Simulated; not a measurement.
Reactions of FH3SSn (`[F][SnH2][SH]`).

Computed with an electronic-structure code on PBE0-D4/def2-TZVP structures; ΔE is electronic, products minus reactants. CCSD(T)/CBS adds triple-zeta CCSD(T) − MP2 to the extrapolated MP2 energy (def2 sets, frozen cores). This one scheme is used for every species. Functionals use def2-TZVPP. B3LYP here is the variant with VWN-RPA as its local correlation; programs differ in this. def2 core potentials past Kr. For Sn outer-core shells are correlated without core-valence functions, which leaves a few kJ/mol of doubt a bond. One conformer a species, not always the lowest.

| reaction | CCSD(T)/CBS(def2) (kJ/mol) |
| --- | --- |
| `[F][SnH2][SH]` + `CF` → `F[CH2][SnH2][SH]` + H–F | ? |
| `[F][SnH2][SH]` + `BO` → `O[BH][SnH2][F]` + H₂S | 59 |
| `[F][SnH2][SH]` + `FCF` → `F[CH](F)[SnH2][SH]` + H–F | 105 |
| `[F][SnH2][SH]` + CH₃NH₂ → `C[NH][SnH2][F]` + H₂S | 57 |

Question: Fill in the missing values. (Best estimate.)

Answer: Computed: `[F][SnH2][SH]` + `CF` → `F[CH2][SnH2][SH]` + H–F: +90.6 kJ/mol.

Largest T1 diagnostic: 0.015, for `O[BH][SnH2][F]`.

Wall times of runs on species here (2 to 10 atoms): PBE0-D4/def2-TZVPP single point (11 runs), 0.15 to 5.5 s each; PBE0-D4/def2-TZVP vibrational analysis (10 runs), 1.2 s to 1.9 min each. They ran on 2 to 4 threads of various AMD EPYC and Arm Neoverse processors (where recorded). Some hosts were shared, so the times are rough. The program was a development build.
